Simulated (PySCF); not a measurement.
## Bond dissociation energies of 1-bromo-2-fluoro-2-methylpropane

Parent: 1-bromo-2-fluoro-2-methylpropane, `CC(C)(F)CBr` (C4H8BrF). Atom numbers as in the mapped SMILES `[CH3:1][C:2]([CH3:3])([F:4])[CH2:5][Br:6]`.

Computed at M06-2X/def2-TZVP // PBE0-D3(BJ)/def2-SVP with PySCF (density fitting, grid level 3). Thermal corrections: GFN2-xTB frequencies, unscaled, ideal gas at 298.15 K and 1 bar, quasi-RRHO entropy. These were taken at the GFN2-xTB minima.

| bond | r / Å | radicals | BDE(298 K) / kJ/mol | BDFE / kJ/mol | D₀ / kJ/mol | Dₑ / kJ/mol |
| --- | --- | --- | --- | --- | --- | --- |
| C5–Br6 | 1.938 | `[CH2]C(C)(C)F` + Br• | 304 | 258 | 299 | 314 |
| C1–C2 | 1.515 | CH3• + `C[C](F)CBr` | 362 | 304 | 353 | 384 |
| C2–C5 | 1.528 | `C[C](C)F` + `[CH2]Br` | 371 | 307 | 364 | 392 |
| C5–H | 1.098 | `CC(C)(F)[CH]Br` + H• | 416 | 378 | 409 | 446 |
| C1–H | 1.100 | `[CH2][C@@](C)(F)CBr` + H• | 427 | 389 | 420 | 460 |
| C2–F4 | 1.397 | `C[C](C)CBr` + F• | 463 | 411 | 456 | 471 |

Homolysis to relaxed radicals in the gas phase; the table need not hold every single bond outside rings.

Weakest of these: C5–Br6 (304 kJ/mol); strongest: C2–F4 (463 kJ/mol).

Note: thermal terms of C3H5BrF• come from a GFN2-xTB structure of other bonding; thermal terms of C4H8Br• come from a GFN2-xTB structure of other bonding; spin-orbit coupling is left out of the energies, which matters for open shells on the heavier atoms; atoms from Ga to Kr are treated without relativity; the order of C1–C2 and C2–C5 is undecided: the gaps lie inside the method's error (some 10 kJ/mol, one structure a species).

Run with `OMP_NUM_THREADS=1 python redox_run.py task.json out` on 1 thread of Arm Neoverse V2, a shared host. Structures, frequencies and single points: 17 min of wall time.
